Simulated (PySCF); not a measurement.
AlF2H4NO, neutral, multiplicity 1. Atoms are numbered in the order given.

```xyz
9

Al    -0.0237    -0.2550     0.0000
F      0.7800    -0.6897    -1.4066
F      0.7800    -0.6897     1.4066
O     -1.7371    -0.2074     0.0000
H     -2.3202    -0.9687     0.0000
N      0.2399     1.7285     0.0000
H     -0.6874     2.1612     0.0000
H      0.7465     2.0484     0.8281
H      0.7465     2.0484    -0.8281
```

Geometry: r2SCAN-D4/def2-SVP. One conformer was computed; it need not be the lowest.

The numbers are results of PBE0/pcSseg-1 (PySCF), not measurements.

GIAO shieldings, no solvent; atoms alike by connectivity are averaged. δ = σ(ref) − σ: ¹⁹F against CFCl3 (σ = 167.2 ppm); ¹⁷O against H2O (σ = 334.2 ppm); ¹H against TMS (σ = 31.56 ppm); ¹⁵N against NH3 (σ = 267.4 ppm), references at their B3LYP-D3(BJ)/def2-TZVP geometries, non-relativistic.

```
nucleus       atoms  count  δ (ppm)
-------  ----------  -----  -------
¹⁹F          F2, F3      2   -203.5
¹⁷O              O4      1      8.0
¹H       H7, H8, H9      3     2.35
¹H               H5      1     1.04
¹⁵N              N6      1     29.9
```
